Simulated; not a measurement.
A set of 12 reactions (group exchange), with CCSD(T)/CBS values in kJ/mol:

```csv
reaction,ΔE
`C=C[Si](F)(F)Cl` + `NC(=O)[SiH2]Cl` → `F[Si](F)(Cl)[SiH2]Cl` + `C=CC(N)=O`,25.0
`[SiH3][TeH]` + `F[SiH3]` → `F[SiH2][TeH]` + SiH₄,-3.6
`Cl[SiH]1[CH2][AlH]1` + `C[SiH3]` → `C[SiH2][SiH]1[CH2][AlH]1` + HCl,81.4
`CC(Br)BS` + CH₄ → `CC(C)Br` + `BS`,41.9
`O[Si]1(Br)CC1` + `C=C(S)Cl` → `Cl[Si]1(Br)CC1` + `C=C(O)S`,-1.1
`F[Si](F)(Cl)[SiH2]Cl` + `C=C[Si](Cl)(Cl)Cl` → `Cl[SiH2]/C=C\[Si](Cl)(Cl)Cl` + `F[SiH](F)Cl`,-5.8
`C[B]([GaH2])[TeH]` + `C=C=N` → `N=C=[CH][GaH2]` + `CB[TeH]`,-48.0
`Cl[CH2][GeH2][SeH]` + `N=C[SiH3]` → `N=C([SiH3])[SeH]` + `Cl[CH2][GeH3]`,73.9
`FB(F)C[SiH3]` + `[BH2][AlH2]` → `[BH2][AlH][CH2][SiH3]` + `FBF`,3.5
`CC1(O)CC1` + `[CH2]1[CH2][AlH]1` → `[CH3][Al]1[CH2][CH2]1` + `OC1CC1`,-27.5
`C[B]([SiH3])[SnH3]` + `C=N` → `N=[CH][SnH3]` + `CB[SiH3]`,32.0
`C=CC(=C)[SiH3]` + `OC(F)[SiH3]` → `OC(F)[SiH2][SiH3]` + `C=CC=C`,-5.1
```

Gas-phase electronic energies from the program, PBE0-D4/def2-TZVP geometries. CCSD(T)/CBS is the MP2 limit (def2-TZVPP, def2-QZVPP) plus CCSD(T) − MP2 in def2-TZVPP, frozen cores. This one scheme is used for every species. DFT in def2-TZVPP. B3LYP here is the variant with VWN-RPA as its local correlation; programs differ in this. Elements past krypton have def2 core potentials. For Br, Ga, Ge, Se, Sn, Te outer-core shells are correlated without core-valence functions, which leaves a few kJ/mol of doubt a bond. Scalar relativity is left out up to krypton. Each species was taken in one conformer, which may not be the lowest.

Task: Give the mean, mean absolute and largest difference (level minus CCSD(T)/CBS, kJ/mol) for: PBE0-D4, B3LYP-D4, PBE0, B3LYP, HF/def2-TZVPP, MP2/def2-TZVPP, SCS-MP2/def2-TZVPP, CCSD/def2-TZVPP, CCSD(T)/def2-TZVPP, HF/def2-QZVPP, SCS-MP2/def2-QZVPP, HF/CBS(def2), MP2/CBS(def2), CCSD/CBS(def2). (Estimate.)

Result: The calculation gave: 
```tsv
level	mean	mean absolute	largest
PBE0-D4	-2.4	5.6	-10.9
B3LYP-D4	-1.1	3.2	-4.9
PBE0	-2.8	6.0	13.9
B3LYP	-1.9	5.9	11.0
HF/def2-TZVPP	0.9	9.5	23.7
MP2/def2-TZVPP	-0.4	4.2	-11.4
SCS-MP2/def2-TZVPP	-0.1	4.3	-9.9
CCSD/def2-TZVPP	-0.3	1.6	3.4
CCSD(T)/def2-TZVPP	-0.8	1.2	-3.7
HF/def2-QZVPP	0.8	9.6	24.9
SCS-MP2/def2-QZVPP	0.3	4.3	9.9
HF/CBS(def2)	0.8	9.6	25.1
MP2/CBS(def2)	0.4	4.1	-8.6
CCSD/CBS(def2)	0.6	1.5	4.3
```

The largest T1 diagnostic in the set is 0.015, for `N=C=[CH][GaH2]` (customary mark 0.02).

CCSD(T)/CBS is a level of theory with its own doubt, and the functionals carry their triple-zeta basis error, so these figures describe this set and don't rank the functionals.

Wall times of runs on species here (2 to 14 atoms): PBE0-D4/def2-TZVPP single point (47 runs), 0.2 to 5 s each on 2 to 4 threads, plus one NVIDIA H100 GPU for one of the runs; CCSD(T)/def2-QZVPP single point (9 runs), 0.95 s to 3.7 min each on 2 to 4 threads; MP2/def2-QZVPP single point (37 runs), 4.6 to 37 s each on 2 to 4 threads, plus one NVIDIA H100 GPU for one of the runs; PBE0-D4/def2-TZVP vibrational analysis (35 runs), 1.5 s to 3.5 min each on 2 to 4 threads. They ran on various AMD EPYC, Arm Neoverse and Intel Xeon processors (where recorded). Some hosts and some GPUs were shared with other jobs. The program was a development build.
